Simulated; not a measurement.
The structure below was handed to an optimiser as a first guess. C2H10OSi2 (intended: SMILES COC[SiH2][SiH3]), torsions set: C1-O2-C3-Si4 = 120 deg, O2-C3-Si4-Si5 = 0 deg, H6-C1-O2-C3 = 120 deg.

```xyz
15

C      1.8887    -0.5561     0.9277
O      0.6470     0.0892     1.0960
C      0.5486     1.1526     0.1757
Si    -0.9263     0.8572    -0.9293
Si    -1.9245    -1.0520    -0.3411
H      2.4935    -0.5174     1.8612
H      1.7533    -1.6094     0.5950
H      2.4581    -0.0256     0.1372
H      1.4513     1.2057    -0.4728
H      0.3905     2.1235     0.6964
H     -0.4818     0.7688    -2.3280
H     -1.8766     1.9696    -0.7839
H     -2.3650    -0.9586     1.0586
H     -0.9703    -2.1618    -0.4817
H     -3.0867    -1.2858    -1.2108
```
Charge 0, spin multiplicity 1.

Calculation: PBE0/def2-TZVP, restricted as run.

After 23 energy evaluations the energy has fallen by 12.9 kcal/mol and the intended bonds are there. The end point (C1): minimum. The set torsions now read 179, 53, 60°.

Final geometry:
```xyz
15

C      2.3485    -0.3847     0.9159
O      1.1875    -0.3854     0.1285
C      0.5656     0.8766     0.0774
Si    -0.9702     0.7554    -1.0269
Si    -2.3573    -0.9982    -0.3324
H      2.1267    -0.1050     1.9550
H      2.7592    -1.3947     0.8988
H      3.0986     0.3142     0.5208
H      1.2538     1.6404    -0.3191
H      0.2703     1.2125     1.0847
H     -0.5643     0.5578    -2.4457
H     -1.6983     2.0532    -0.9307
H     -2.6452    -0.8734     1.1233
H     -1.7237    -2.3192    -0.5820
H     -3.6514    -0.9495    -1.0673
```

On the way the run lingered on a plateau 5.72 kcal/mol above its end. Bonds are judged by distance (1.2 times the sum of covalent radii, 1.32 for bridging hydrogen, 1.5 where pieces are held stiffly; atoms across a flat four-ring of two O, N, S or halogen bridges, and doubly bridged s-block atoms, are not joined).
